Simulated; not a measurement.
Reactions of `C=CB(O)[SeH]`.

Calculated with an electronic-structure code (gas phase, PBE0-D4/def2-TZVP geometries, no zero-point term in ΔE). CCSD(T)/CBS adds triple-zeta CCSD(T) − MP2 to the extrapolated MP2 energy (def2 sets, frozen cores). This one scheme is used for every species, atoms too. Functionals use def2-TZVPP. B3LYP here is the variant with VWN-RPA as its local correlation; programs differ in this. No spin–orbit coupling; open shells (•) take unrestricted orbitals. Spin–orbit coupling would lower the free atoms: a little for B, C, O; clearly for Se. Bonds to Se are less sure, by a few kJ/mol each and by 10 to 20 or more in all where they break to atoms, as the def2 sets lack core-valence functions. Scalar relativity is left out up to krypton. Each species was taken in one conformer, which may not be the lowest.

```tsv
reaction	B3LYP-D4 (kJ/mol)	CCSD(T)/CBS(def2) (kJ/mol)
`C=CB(O)[SeH]` → `CB(O)C=[Se]`	53	49
`C=CB(O)[SeH]` → B• + 2 C• + 5 H• + O• + Se•	3997	3995
`C=CB(O)[SeH]` + CH₃NH₂ → `NCB(O)[SeH]` + `C=C`	21	20
`C=CB(O)[SeH]` + NH₃ → `NB(O)[SeH]` + `C=C`	-77	-74
`C=CB(O)[SeH]` + H₂ → `C=CB[SeH]` + H₂O	89	84
`C=CB(O)[SeH]` + CH₄ → `CB(O)[SeH]` + `C=C`	16	14
```

Largest T1 diagnostic: 0.014, for `CB(O)C=[Se]`.

Wall times of runs on species here (2 to 11 atoms): PBE0-D4/def2-TZVPP single point (12 runs), 0.05 to 3.7 s each; CCSD(T)/def2-TZVPP single point (12 runs), 0.1 s to 4.7 min each. They ran on 2 to 4 threads of various AMD EPYC, Arm Neoverse and Intel Xeon processors (where recorded). Some hosts were shared with other jobs. The program was a development build.
